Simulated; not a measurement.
Reactions of C2H6ClFGeSe, SMILES `C[Se][Ge]([CH3])([F])[Cl]`.

Calculated with an electronic-structure code (gas phase, PBE0-D4/def2-TZVP geometries, no zero-point term in ΔE). CCSD(T)/CBS adds triple-zeta CCSD(T) − MP2 to the extrapolated MP2 energy (def2 sets, frozen cores). This one scheme is used for every species, atoms too. Functionals use def2-TZVPP. No spin–orbit coupling; open shells (•) take unrestricted orbitals. Spin–orbit coupling would lower the free atoms: a little for C, Cl, F; clearly for Ge, Se. For Ga, Ge, Se, Ti outer-core shells are correlated without core-valence functions, so the limit isn't a true one: a few kJ/mol of doubt a bond, and 10 to 20 or more in all where bonds break to atoms. Scalar relativity is left out up to krypton. One conformer a species, not always the lowest.

```csv
reaction,MP2/CBS(def2) (eV),LDA (SPW92) (eV),PBE-D4 (eV),ωB97X-V (eV),CCSD(T)/CBS(def2) (eV)
`C[Se][Ge]([CH3])([F])[Cl]` + CH₃OH → `C[O][Ge]([CH3])([Cl])[Se]C` + H–F,0.08,0.19,0.23,0.26,0.14
`C[Se][Ge]([CH3])([F])[Cl]` + H₂ → `[CH3][GeH]([F])[Cl]` + `C[SeH]`,0.62,0.45,0.55,0.42,0.49
`C[Se][Ge]([CH3])([F])[Cl]` + H–F → `[CH3][Ge]([F])([F])[Cl]` + `C[SeH]`,0.08,-0.04,0.00,-0.17,-0.01
`C[Se][Ge]([CH3])([F])[Cl]` + `[F][GaH2]` → `C[Se][GaH][F]` + `[CH3][GeH]([F])[Cl]`,-0.45,-0.49,-0.43,-0.44,-0.48
`C[Se][Ge]([CH3])([F])[Cl]` + `BO` → `[CH3][Ge]([OH])([F])[Cl]` + `B[Se]C`,0.61,0.58,0.62,0.60,0.58
`C[Se][Ge]([CH3])([F])[Cl]` + `[OH][Ti]([Cl])([Cl])[Cl]` → `C[Se][Ti]([Cl])([Cl])[Cl]` + `[CH3][Ge]([OH])([F])[Cl]`,0.10,0.39,0.40,0.48,0.27
`C[Se][Ge]([CH3])([F])[Cl]` + NH₃ → `[CH3][Ge]([NH2])([F])[Cl]` + `C[SeH]`,0.50,0.42,0.52,0.38,0.44
`C[Se][Ge]([CH3])([F])[Cl]` → 2 C• + Cl• + F• + Ge• + 6 H• + Se•,44.87,50.26,44.67,44.08,44.07
`C[Se][Ge]([CH3])([F])[Cl]` + `[CH3][GaH2]` → `[CH3][GaH][Se]C` + `[CH3][GeH]([F])[Cl]`,-0.57,-0.56,-0.52,-0.52,-0.58
`C[Se][Ge]([CH3])([F])[Cl]` + `[SiH3][SeH]` → `C[Se][Se][SiH3]` + `[CH3][GeH]([F])[Cl]`,0.49,0.45,0.43,0.48,0.48
```

Largest T1 diagnostic: 0.025, for `C[Se][Ti]([Cl])([Cl])[Cl]`.

Wall times of runs on species here (2 to 16 atoms): PBE-D4/def2-TZVPP single point (21 runs), 0.1 to 17 s each on 2 to 4 threads, plus one NVIDIA H100 GPU for 3 of the runs; PBE0-D4/def2-TZVP vibrational analysis (20 runs), 0.15 s to 20 min each on 2 to 4 threads, plus one NVIDIA H100 GPU for 3 of the runs. They ran on various AMD EPYC, Arm Neoverse and Intel Xeon processors (where recorded). Some hosts and some GPUs were shared, so the times are rough. The program was a development build.
